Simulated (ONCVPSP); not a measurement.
# copper (Cu): ONCV pseudisation with LDA (Perdew-Zunger), scalar-relativistic reference atom.

ONCVPSP 4.0.1 was run on this input:

```
# ATOM AND REFERENCE CONFIGURATION
# atsym  z   nc   nv     iexc    psfile
  Cu 29.00    5    2        3      upf
#
#   n    l    f
    1    0    2.00
    2    0    2.00
    2    1    6.00
    3    0    2.00
    3    1    6.00
    3    2   10.00
    4    0    1.00
#
# PSEUDOPOTENTIAL AND OPTIMIZATION
# lmax
    2
#
#   l,   rc,      ep,       ncon, nbas, qcut
    0    2.15    0.00    3    6    3.60
    1    2.10    0.09    4    9    3.30
    2    0.80    0.00    4    9   20.20
#
# LOCAL POTENTIAL
# lloc, lpopt,  rc(5),   dvloc0
    4    5    0.65    0.00
#
# VANDERBILT-KLEINMAN-BYLANDER PROJECTORs
# l, nproj, debl
    0    2    3.10
    1    2    3.60
    2    2    1.60
#
# MODEL CORE CHARGE
# icmod, fcfact, rcfact
    0    0.00    0.00
#
# LOG DERIVATIVE ANALYSIS
# epsh1, epsh2, depsh
   -2.00    5.00    0.02
#
# OUTPUT GRID
# rlmax, drl
    6.00    0.01
#
# TEST CONFIGURATIONS
# ncnf
    4
# nvcnf
#   n    l    f
    2
    3    2   10.00
    4    0    0.00
#
    2
    3    2    9.00
    4    0    0.00
#
    2
    3    2    8.00
    4    0    0.00
#
    2
    3    2    9.00
    4    0    2.00
#
```

Command:

```bash
oncvpsp.x < Cu.dat > Cu.out
```

The program printed (shortened: citation, most of the input echo, consistency checks and plot data are left out):

```
ONCVPSP  (Optimized Norm-Conservinng Vanderbilt PSeudopotential)
scalar-relativistic version 4.0.1

#   n    l    f        energy (Ha)
    1    0    2.00    -3.2462087E+02
    2    0    2.00    -3.8969240E+01
    2    1    6.00    -3.3678590E+01
    3    0    2.00    -4.1949748E+00
    3    1    6.00    -2.6471411E+00
    3    2   10.00    -1.9568364E-01
    4    0    1.00    -1.7878774E-01

Reference configufation results
  iterations    39
  all-electron total energy (Ha)   -1.65225929D+03

Begin loop to  construct optimized pseudo wave functions
and semi-local pseudopoentials for all angular momenta

   Wellstate for l =  0  n =  6
     eigenvalue =   2.9212
     asymptotic potential =   3.4212
     half-point radius =  3.5371

Calculating optimized projector #   1

 for l=   0

    Fraction of norm inside rc  0.296066
    Optimizing pswf for qcut=   3.59 a_B^-1,  ecut=   6.45 Ha
    Residual kinetic energy error=  1.07D-04 Ha

    Energy error per electron        Cutoff
         Ha          eV             Ha
         0.01000     0.27211        2.95
         0.00100     0.02721        4.86
         0.00010     0.00272        7.08
         0.00001     0.00027       19.40

Calculating optimized projector #   2

 for l=   0

    Fraction of norm inside rc  0.152982
    Optimizing pswf for qcut=   3.59 a_B^-1,  ecut=   6.45 Ha
    Residual kinetic energy error=  2.17D-02 Ha

    Energy error per electron        Cutoff
         Ha          eV             Ha
         0.01000     0.27211        7.32
         0.00100     0.02721       13.62
         0.00010     0.00272       27.26
         0.00001     0.00027       39.97

   Wellstate for l =  1  n =  4
     eigenvalue =   0.0900
     asymptotic potential =   0.5900
     half-point radius =  4.4755

   Wellstate for l =  1  n =  6
     eigenvalue =   3.6900
     asymptotic potential =   4.1900
     half-point radius =  3.3563

Calculating optimized projector #   1

 for l=   1

    Fraction of norm inside rc  0.210176
    Optimizing pswf for qcut=   3.30 a_B^-1,  ecut=   5.45 Ha
    Residual kinetic energy error=  2.78D-04 Ha

    Energy error per electron        Cutoff
         Ha          eV             Ha
         0.01000     0.27211        1.22
         0.00100     0.02721        3.79
         0.00010     0.00272        8.34
         0.00001     0.00027       36.46

Calculating optimized projector #   2

 for l=   1

    Fraction of norm inside rc  0.162455
    Optimizing pswf for qcut=   3.30 a_B^-1,  ecut=   5.45 Ha
    Residual kinetic energy error=  6.95D-02 Ha

    Energy error per electron        Cutoff
         Ha          eV             Ha
         0.01000     0.27211        9.94
         0.00100     0.02721       25.38
         0.00010     0.00272       64.09
         0.00001     0.00027       74.74

   Wellstate for l =  2  n =  4
     eigenvalue =   1.4043
     asymptotic potential =   1.9043
     half-point radius =  2.5697

Calculating optimized projector #   1

 for l=   2

    Fraction of norm inside rc  0.451453
    Optimizing pswf for qcut=  20.22 a_B^-1,  ecut= 204.42 Ha
    Residual kinetic energy error=  2.16D-05 Ha

    Energy error per electron        Cutoff
         Ha          eV             Ha
         0.01000     0.27211      120.60
         0.00100     0.02721      147.34
         0.00010     0.00272      169.74
         0.00001     0.00027      873.37

Calculating optimized projector #   2

 for l=   2

    Fraction of norm inside rc  0.096340
    Optimizing pswf for qcut=  20.22 a_B^-1,  ecut= 204.42 Ha
    Residual kinetic energy error=  2.22D-07 Ha

    Energy error per electron        Cutoff
         Ha          eV             Ha
         0.01000     0.27211      106.89
         0.00100     0.02721      136.76
         0.00010     0.00272      161.60
         0.00001     0.00027      180.56

Construct Vanderbilt / Kleinmman-Bylander projectors

B matrix Hermiticity error, ll=   0
   1   2   -1.2865E-04

  Orthonormal projector coefficients  1.2103E+01  8.4118E-01

B matrix Hermiticity error, ll=   1
   1   2   -1.4466E-04

  Orthonormal projector coefficients  8.2138E+00  6.7055E-01

B matrix Hermiticity error, ll=   2
   1   2    2.3406E-04

  Orthonormal projector coefficients -1.8231E+01 -4.0035E+00

Pseudoatom total energy  -49.768332

Diagnostic tests using Vanderbilt-Kleinman-Bylander pseudopotentials
  1 or more projectors used as specified by nproj input data

   l    rcore       rmatch      e in        delta e   norm test  slope test

   0   2.1568015   2.2222867  -0.1787877   0.0000093   1.0000339   0.9982684
   0   2.1568015   2.2222867   2.9212123   0.0000850   1.0001696   1.0001696

   1   2.1058055   2.1697423   0.0900000   0.0000009   0.9998524   0.9998524
   1   2.1058055   2.1697423   3.6900000   0.0000468   1.0001500   1.0001500

   2   0.8037914   0.8281963  -0.1956836   0.0000125   1.0001497   1.0001024
   2   0.8037914   0.8281963   1.4043164  -0.0000398   1.0004045   1.0004045

 Testing for bound ghosts
   n   l    E NL Schr. Eq   E Basis Diag.   E Cutoff

       0                      -10.425718     26.82  WARNING - GHOST(-)
   1   0       -0.178778       -0.170805     26.82

   2   1       -0.028902        0.019793     88.53

   3   2       -0.195671       -0.125629    684.86

 Testing for highly-localized positive-energy ghosts
       l    <radius>/rc     E Basis Diag.   E Cutoff

       0        0.915902        5.979466     26.82  WARNING - GHOST(+)

       1        0.262840        0.349800     88.53  WARNING - GHOST(+)

Test configuration 0

   n   l     f        eae           eps        diff
   1   0  2.0000 -324.62086911
   2   0  2.0000  -38.96923976
   2   1  6.0000  -33.67858953
   3   0  2.0000   -4.19497476
   3   1  6.0000   -2.64714112
   3   2 10.0000   -0.19568364   -0.19567114    1.25D-05
   4   0  1.0000   -0.17878774   -0.17877849    9.25D-06

    Total energies and differences
      AE_ref= -1.65225929D+03  AE_tst= -1.65225929D+03  dif=  0.00D+00
      PS_ref= -4.97683323D+01  PS_tst= -4.97683323D+01  dif= -4.97D-14
      PSP excitation error=  4.97D-14

Test configuration 1

   n   l     f        eae           eps        diff
   1   0  2.0000 -324.94037926
   2   0  2.0000  -39.27899553
   2   1  6.0000  -33.98922222
   3   0  2.0000   -4.51414786
   3   1  6.0000   -2.96740746
   3   2 10.0000   -0.51473664   -0.51322843    1.51D-03

    Total energies and differences
      AE_ref= -1.65225929D+03  AE_tst= -1.65194928D+03  dif=  3.10D-01
      PS_ref= -4.97683323D+01  PS_tst= -4.94579402D+01  dif=  3.10D-01
      PSP excitation error= -3.77D-04

Test configuration 2

   n   l     f        eae           eps        diff
   1   0  2.0000 -325.56678550
   2   0  2.0000  -39.91760538
   2   1  6.0000  -34.62637066
   3   0  2.0000   -5.13726504
   3   1  6.0000   -3.58562736
   3   2  9.0000   -1.10180958   -1.10237216   -5.63D-04

    Total energies and differences
      AE_ref= -1.65225929D+03  AE_tst= -1.65115229D+03  dif=  1.11D+00
      PS_ref= -4.97683323D+01  PS_tst= -4.86619747D+01  dif=  1.11D+00
      PSP excitation error=  6.43D-04

Test configuration 3

psatom: WARNING lschvkbb convergence error n,l,iter=   3   2   3
ea(ii),et,emin,emax -1.956711E-01 -2.152383E-01 -2.152383E-01 -2.152383E-01
run_config: WARNING for fully non-local PS atom, stg. 1
 WARNING no output for configuration 4

Test configuration 4

   n   l     f        eae           eps        diff
   1   0  2.0000 -324.81207852
   2   0  2.0000  -39.18168459
   2   1  6.0000  -33.88882504
   3   0  2.0000   -4.38831506
   3   1  6.0000   -2.83595273
   3   2  9.0000   -0.35982355   -0.36588910   -6.07D-03
   4   0  2.0000   -0.22224103   -0.22086390    1.38D-03

    Total energies and differences
      AE_ref= -1.65225929D+03  AE_tst= -1.65218562D+03  dif=  7.37D-02
      PS_ref= -4.97683323D+01  PS_tst= -4.96916970D+01  dif=  7.66D-02
      PSP excitation error= -2.96D-03
```

Note: ghosts flagged at negative energy: s at -283.7 eV; GHOST(+) flagged for p at 9.5 eV, s at 162.7 eV. A true bound ghost makes a file unfit for plane-wave use.

The run took about 3.4 s on one core of a shared server CPU.
